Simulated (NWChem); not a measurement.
System: BH2OF3; SMILES of its parts FB(F)F.O

Output (shortened):

```
             Northwest Computational Chemistry Package (NWChem) 7.3.0
             --------------------------------------------------------

                             Geometry "geometry" -> ""
                             -------------------------

 Output coordinates in angstroms (scale by  1.889725989 to convert to a.u.)

  No.       Tag          Charge          X              Y              Z
 ---- ---------------- ---------- -------------- -------------- --------------
    1 B                    5.0000    -0.00105400     0.26115100     0.02848700
    2 F                    9.0000     1.09502300     0.30195000     0.82190300
    3 F                    9.0000    -1.19394800     0.31568600     0.66537600
    4 F                    9.0000     0.08452400     0.89818100    -1.14430900
    5 O                    8.0000     0.01715500    -1.43128300    -0.42241800
    6 H                    1.0000    -0.76911700    -1.82376500    -0.01585300
    7 H                    1.0000     0.78460600    -1.82093000     0.02109800

 Effective nuclear repulsion energy (a.u.)     190.6593048665

                              NWChem Property Module
                              ----------------------

  itol2e modified to match energy
  convergence criterion.

                                 NWChem DFT Module
                                 -----------------

 Summary of "ao basis" -> "ao basis" (spherical)
 ------------------------------------------------------------------------------
       Tag                 Description            Shells   Functions and Types
 ---------------- ------------------------------  ------  ---------------------
 B                          6-311g**                 8       18   4s3p1d
 F                          6-311g**                 8       18   4s3p1d
 O                          6-311g**                 8       18   4s3p1d
 H                          6-311g**                 4        6   3s1p

  itol2e modified to match energy
  convergence criterion.

            General Information
            -------------------
          SCF calculation type: DFT
          Wavefunction type:  closed shell.
          No. of atoms     :     7
          No. of electrons :    42
           Alpha electrons :    21
            Beta electrons :    21
          Charge           :     0
          Spin multiplicity:     1
          Use of symmetry is: off; symmetry adaption is: off
          Maximum number of iterations: 150
          AO basis - number of functions:   102
                     number of shells:    48
          Convergence on energy requested:  1.00D-07
          Convergence on density requested:  1.00D-05
          Convergence on gradient requested:  5.00D-04

              XC Information
              --------------
                         B3LYP Method XC Potential
                     Hartree-Fock (Exact) Exchange  0.200
                        Slater Exchange Functional  0.800 local
                    Becke 1988 Exchange Functional  0.720 non-local
              Lee-Yang-Parr Correlation Functional  0.810
                  VWN I RPA Correlation Functional  0.190 local

             Grid Information
             ----------------
          Grid used for XC integration:  fine
          Radial quadrature: Mura-Knowles
          Angular quadrature: Lebedev.
          Tag              B.-S. Rad. Rad. Pts. Rad. Cut. Ang. Pts.
          ---              ---------- --------- --------- ---------
          B                   0.85       70           9.0       590
          F                   0.50       70           9.0       590
          O                   0.60       70           7.0       590
          H                   0.35       60           9.0       590
          Grid pruning is: on
          Number of quadrature shells:   470
          Spatial weights used:  Erf1

      Superposition of Atomic Density Guess
      -------------------------------------

 Sum of atomic energies:        -398.52479656

[...]

          -----------------------------------------
          Chemical Shielding Tensors (GIAO, in ppm)
          -----------------------------------------

                                NWChem CPHF Module
                                ------------------

  scftype          =     RHF
  nclosed          =       21
  nopen            =        0
  variables        =     1701
  # of vectors     =        3
  tolerance        = 0.10D-03
  level shift      = 0.00D+00
  max iterations   =       50
  max subspace     =       30

 SCF residual:    1.9485680146171322E-004

Iterative solution of linear equations
  No. of variables     1701
  No. of equations        3
  Maximum subspace       30
        Iterations       50
       Convergence  1.0D-04

   iter   nsub   residual    time
   ----  ------  --------  ---------
     1      3    3.10D-01      33.9
     2      6    8.47D-03      36.8
     3      9    4.68D-04      39.8
     4     12    1.87D-05      42.7

      Atom:    1  B
        Diamagnetic
    203.7651      0.1361      0.0353
      0.1361    198.0896     -2.3569
      0.0353     -2.3569    202.6113

        Paramagnetic
    -98.9917      0.2896     -0.5203
      0.2896   -107.7431     -5.4272
     -0.5203     -5.4272    -92.1386

        Total Shielding Tensor
    104.7734      0.4257     -0.4850
      0.4257     90.3465     -7.7841
     -0.4850     -7.7841    110.4727

           isotropic =     101.8642
          anisotropy =      16.9652

          Principal Components and Axis System
                 1           2           3
              113.1743    104.7345     87.6837

      1        -0.0708      0.9974     -0.0144
      2        -0.3231     -0.0093      0.9463
      3         0.9437      0.0717      0.3229

      Atom:    2  F
        Diamagnetic
    477.7127      1.0273     16.4502
      1.0273    457.2452      1.4540
     16.4502      1.4540    466.3546

        Paramagnetic
   -139.2442    -10.6398     43.7394
    -10.6398   -127.1609     19.3800
     43.7394     19.3800   -162.7733

        Total Shielding Tensor
    338.4685     -9.6126     60.1896
     -9.6126    330.0843     20.8340
     60.1896     20.8340    303.5813

           isotropic =     324.0447
          anisotropy =      90.1684

          Principal Components and Axis System
                 1           2           3
              384.1570    336.0689    251.9081

      1         0.7854     -0.2433     -0.5692
      2         0.0960      0.9562     -0.2764
      3         0.6115      0.1624      0.7744

      Atom:    3  F
        Diamagnetic
    481.8762     -1.4817    -14.3436
     -1.4817    457.2157      1.4226
    -14.3436      1.4226    462.0499

        Paramagnetic
   -128.2058      7.6551    -38.6894
      7.6551   -126.5971     20.2247
    -38.6894     20.2247   -172.5361

        Total Shielding Tensor
    353.6704      6.1734    -53.0330
      6.1734    330.6186     21.6473
    -53.0330     21.6473    289.5138

           isotropic =     324.6009
          anisotropy =      89.2907

          Principal Components and Axis System
                 1           2           3
              384.1280    336.2836    253.3912

      1         0.8570      0.2266      0.4628
      2        -0.1052      0.9561     -0.2734
      3        -0.5044      0.1856      0.8433

      Atom:    4  F
        Diamagnetic
    454.0006      1.1358     -1.9976
      1.1358    463.9463    -15.7187
     -1.9976    -15.7187    481.3574

        Paramagnetic
   -193.3825      0.4665     -4.9110
      0.4665   -118.9570      2.3533
     -4.9110      2.3533   -121.6866

        Total Shielding Tensor
    260.6181      1.6023     -6.9086
      1.6023    344.9893    -13.3654
     -6.9086    -13.3654    359.6708

           isotropic =     321.7594
          anisotropy =      69.3684

          Principal Components and Axis System
                 1           2           3
              368.0050    337.1401    260.1331

      1        -0.0629     -0.0274      0.9976
      2        -0.5045      0.8634     -0.0081
      3         0.8611      0.5038      0.0682

      Atom:    5  O
        Diamagnetic
    389.6668      0.0623      0.4559
      0.0623    389.7933     -4.1800
      0.4559     -4.1800    370.3039

        Paramagnetic
   -123.0522     -1.3718      1.0431
     -1.3718    -79.8573     21.2950
      1.0431     21.2950   -158.8925

        Total Shielding Tensor
    266.6146     -1.3094      1.4990
     -1.3094    309.9361     17.1150
      1.4990     17.1150    211.4113

           isotropic =     262.6540
          anisotropy =      75.2909

          Principal Components and Axis System
                 1           2           3
              312.8479    266.6406    208.4734

      1        -0.0225      0.9993     -0.0292
      2         0.9859      0.0174     -0.1666
      3         0.1660      0.0325      0.9856

      Atom:    6  H
        Diamagnetic
     34.3113      7.4295     -6.0559
      7.4295     29.9963     -2.6187
     -6.0559     -2.6187     21.8439

        Paramagnetic
     -0.0874     -1.9435      1.8924
     -1.9435     -0.9984      0.7087
      1.8924      0.7087      2.1824

        Total Shielding Tensor
     34.2239      5.4860     -4.1635
      5.4860     28.9980     -1.9100
     -4.1635     -1.9100     24.0263

           isotropic =      29.0827
          anisotropy =      14.9674

          Principal Components and Axis System
                 1           2           3
               39.0610     25.6453     22.5419

      1         0.8162     -0.4669      0.3403
      2         0.4999      0.8660     -0.0110
      3        -0.2895      0.1791      0.9403

      Atom:    7  H
        Diamagnetic
     33.7254     -7.3620      6.6537
     -7.3620     29.8864     -2.9073
      6.6537     -2.9073     22.5474

        Paramagnetic
      0.1208      1.8844     -2.0074
      1.8844     -0.9357      0.7934
     -2.0074      0.7934      1.9658

[...]
```

Level: B3LYP/6-311G** (spherical d), GIAO. All runs use the structure optimised with PBE0/def2-SVP. The printed shielding anisotropy is the first printed principal value minus the mean of the other two.

Task: Which NWChem input produces such a log?

Result: This is not unique; one that fits is the input that was run:
```
start job
memory heap 200 mb stack 900 mb global 1100 mb
geometry units angstroms noautosym nocenter noautoz
  B     -0.001054     0.261151     0.028487
  F      1.095023     0.301950     0.821903
  F     -1.193948     0.315686     0.665376
  F      0.084524     0.898181    -1.144309
  O      0.017155    -1.431283    -0.422418
  H     -0.769117    -1.823765    -0.015853
  H      0.784606    -1.820930     0.021098
end
basis spherical
  B library 6-311g**
  F library 6-311g**
  O library 6-311g**
  H library 6-311g**
end
dft
  xc b3lyp
  iterations 150
end
property
  shielding
end
task dft property
```
